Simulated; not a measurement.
Cost and result for the atomization energy of CH9AlSSi2 (14 atoms, 14 bonds).

```xyz
14

Al    0.779   -1.447    0.950
C     0.594    0.035   -0.341
Si    1.844    1.403   -0.492
S    -0.715    0.480    0.915
Si   -2.471   -0.270   -0.075
H    -0.036   -2.776    0.667
H     1.832   -1.272    2.118
H     0.125   -0.208   -1.296
H     1.261    2.650   -1.063
H     2.393    1.717    0.853
H     2.943    0.937   -1.380
H    -2.803    0.658   -1.185
H    -2.196   -1.623   -0.610
H    -3.550   -0.285    0.940
```

The species carries charge 0 and has multiplicity 1. The bonds changed during the relaxation, so this is another structure than the one it started from. The geometry is a stationary point of PBE0-D4/def2-TZVP. It is one conformer, not always the lowest. Program: an electronic-structure code. All runs use 4 threads of an Arm Neoverse V2 on a shared host. Times are those of one run each, without the atoms' runs, and a repeat can differ threefold. Electronic energies, without spin–orbit coupling; frozen cores. CCSD(T)/CBS adds CCSD(T) − MP2 in def2-TZVPP to the MP2 limit, and its time is that of the two runs behind it. T1 = 0.012. B3LYP takes the VWN-RPA correlation (the form of Gaussian; ORCA's B3LYP/G).

CCSD(T)/CBS is a level of theory with its own doubt, some kJ/mol a heavy atom from the limit and from the frozen cores, so smaller differences don't rank the functionals.

```json
{"level": "PBE-D4/def2-TZVPP (with forces)", "functions": "325", "wall time": "4.6 s", "atomization (kJ/mol)": "4231.0", "difference from CCSD(T)/CBS": "-32.8", "per bond": "-2.3"}
{"level": "PBE0-D4/def2-TZVPP", "functions": "325", "wall time": "6.5 s", "atomization (kJ/mol)": "4217.5", "difference from CCSD(T)/CBS": "-46.3", "per bond": "-3.3"}
{"level": "r2SCAN-D4/def2-TZVPP (with forces)", "functions": "325", "wall time": "9 s", "atomization (kJ/mol)": "4264.7", "difference from CCSD(T)/CBS": "0.9", "per bond": "0.1"}
{"level": "B3LYP-D4/def2-TZVPP (with forces)", "functions": "325", "wall time": "10 s", "atomization (kJ/mol)": "4241.2", "difference from CCSD(T)/CBS": "-22.6", "per bond": "-1.6"}
{"level": "B2PLYP/def2-TZVPP", "functions": "325", "wall time": "11 s", "atomization (kJ/mol)": "4177.9", "difference from CCSD(T)/CBS": "-85.9", "per bond": "-6.1"}
{"level": "ωB97X-V/def2-TZVPP", "functions": "325", "wall time": "15 s", "atomization (kJ/mol)": "4290.7", "difference from CCSD(T)/CBS": "26.9", "per bond": "1.9"}
{"level": "ωB97M-V/def2-TZVPP (with forces)", "functions": "325", "wall time": "22 s", "atomization (kJ/mol)": "4270.0", "difference from CCSD(T)/CBS": "6.2", "per bond": "0.4"}
{"level": "MP2/def2-QZVPP", "functions": "607", "wall time": "43 s", "atomization (kJ/mol)": "4216.8", "difference from CCSD(T)/CBS": "-47.0", "per bond": "-3.4"}
{"level": "CCSD(T)/def2-TZVPP", "functions": "325", "wall time": "18 min", "atomization (kJ/mol)": "4148.9", "difference from CCSD(T)/CBS": "-114.9", "per bond": "-8.2"}
{"level": "CCSD(T)/CBS(def2)", "functions": "–", "wall time": "19 min", "atomization (kJ/mol)": "4263.8", "difference from CCSD(T)/CBS": "0.0", "per bond": "0.0"}
```

In def2-TZVPP, CCSD(T) changes the Hartree–Fock value by +956.5 kJ/mol (the triples alone add +51.3 kJ/mol) and MP2 changes it by +956.0 kJ/mol; breaking electron pairs costs correlation energy, which Hartree–Fock lacks. From PBE to PBE0 (25 % exact exchange), in def2-TZVPP and without D4, the atomization energy moves by −7.7 kJ/mol: exact exchange takes away binding that semilocal exchange gives to molecules. The D4 term adds +67.7 kJ/mol with B3LYP and +35.8 kJ/mol with PBE0; it sums over pairs of atoms, weighted by their polarisabilities, and B3LYP, whose exchange is more repulsive, gets the larger term.
